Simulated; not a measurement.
Es0.6+, configuration [Xe] 4f14 5d10 5f11 6s1.4 6p6 7s2 (fractional occupations, a model configuration).

Calculated with a radial shooting solver on a logarithmic mesh with Libxc functionals: Dirac Kohn-Sham, PBE, spin-unpolarised, spherical densities, point nucleus; open shells are shared between the two j in proportion to 2j + 1.

Energy parts (eV):
| part | energy |
|---|---|
| total | -925342.33 |
| kinetic | 1190956.46 |
| electron-nucleus | -2441994.34 |
| Hartree | 340671.62 |
| exchange-correlation | -14976.07 |

Orbitals (lengths in bohr, moments of r in powers of bohr):
orbital,occ.,eigenvalue (eV),<r^4>,small-component weight
1s1/2,2,-138979.5,1.303e-07,1.52e-01
2s1/2,2,-26710.01,0.00001700,3.64e-02
2p1/2,2,-25799.20,9.512e-06,3.65e-02
2p3/2,4,-20241.42,0.00002060,2.98e-02
3s1/2,2,-6899.806,0.0006044,1.26e-02
3p1/2,2,-6488.802,0.0005063,1.26e-02
3p3/2,4,-5183.408,0.0008869,1.06e-02
3d3/2,4,-4558.170,0.0005503,1.05e-02
3d5/2,6,-4305.900,0.0006423,1.00e-02
4s1/2,2,-1834.862,0.01183,4.71e-03
4p1/2,2,-1646.323,0.01184,4.60e-03
4p3/2,4,-1293.590,0.01947,3.84e-03
4d3/2,4,-1001.753,0.01957,3.63e-03
4d5/2,6,-938.9057,0.02231,3.45e-03
4f5/2,6,-554.3658,0.02107,3.11e-03
4f7/2,8,-537.0250,0.02242,3.03e-03
5s1/2,2,-424.4509,0.1952,1.62e-03
5p1/2,2,-347.5129,0.2270,1.52e-03
5p3/2,4,-257.0872,0.3785,1.23e-03
5d3/2,4,-145.9692,0.5899,1.01e-03
5d5/2,6,-132.5875,0.6855,9.52e-04
6s1/2,1.4,-64.6701,4.741,3.94e-04
6p1/2,2,-41.8714,7.712,3.14e-04
6p3/2,4,-27.7238,15.98,2.19e-04
5f5/2,4.71429,-12.2905,5.279,4.99e-04
5f7/2,6.28571,-10.4655,6.468,4.72e-04
7s1/2,2,-8.0059,296.2,4.72e-05

The highest occupied level is 7s1/2 at -8.006 eV. The density falls to 0.001 e/bohr^3 at r = 4.82 bohr. Summed over all electrons, <r^2> = 79.60 bohr^2, which gives a Langevin (diamagnetic) susceptibility term of -63 x 10^-6 cm^3/mol.

The calculation behind this took 0.23 s (wall time) on one thread (processor not recorded).
